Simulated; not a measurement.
Task: Ionisation of neutral curium, [Rn] 5f7 6d1 7s2, to [Rn] 5f7 7s2 as the strength of local exchange is varied. Method: scalar-relativistic Kohn-Sham, Slater X-alpha exchange (alpha = 2/3 is LDA exchange), no correlation, spin-polarised, spherical densities, finite nucleus; open shells are filled with parallel spins first (spin-orbit coupling, left out, can overturn this in heavy ions); Fermi nuclear charge, rms radius 5.8153 fm; computed with a radial shooting solver on a logarithmic mesh with Libxc functionals.

| alpha | E(Cm) (hartree) | exchange (hartree) | IE (eV) | -e of the level emptied (eV) | <r> of it (bohr) |
|---|---|---|---|---|---|
| 0.606 | -31129.6454 | -439.8498 | 4.433 | 1.412 (6d) | 3.240 |
| 0.667 | -31174.3425 | -484.8562 | 4.953 | 1.833 (6d) | 3.106 |
| 0.699 | -31197.8172 | -508.5189 | 5.236 | 2.067 (6d) | 3.045 |
| 0.776 | -31254.3791 | -565.6063 | 5.943 | 2.664 (6d) | 2.915 |
| 0.884 | -31333.8932 | -646.0306 | 6.996 | 3.578 (6d) | 2.765 |
| 0.954 | -31385.5425 | -698.3777 | 7.714 | 4.215 (6d) | 2.682 |
| 1.016 | -31431.3628 | -744.8866 | 8.374 | 4.807 (6d) | 2.615 |
| ? | -31441.7188 | -755.4074 | 8.526 | 4.944 (6d) | 2.601 |

Which alpha was used in the last row?

Result: alpha = 1.03. NIST Atomic Spectra Database: 5.992 eV (measured). The Delta-SCF value meets it near alpha = 0.78. Open shells are spherical and high-spin; term and fine-structure splittings are not resolved. Spin-orbit splitting is averaged out at the scalar-relativistic level.

Timing: 16 timed runs behind this took 0.25 to 0.28 s of wall time each (median 0.27 s), on one thread (processor not recorded).
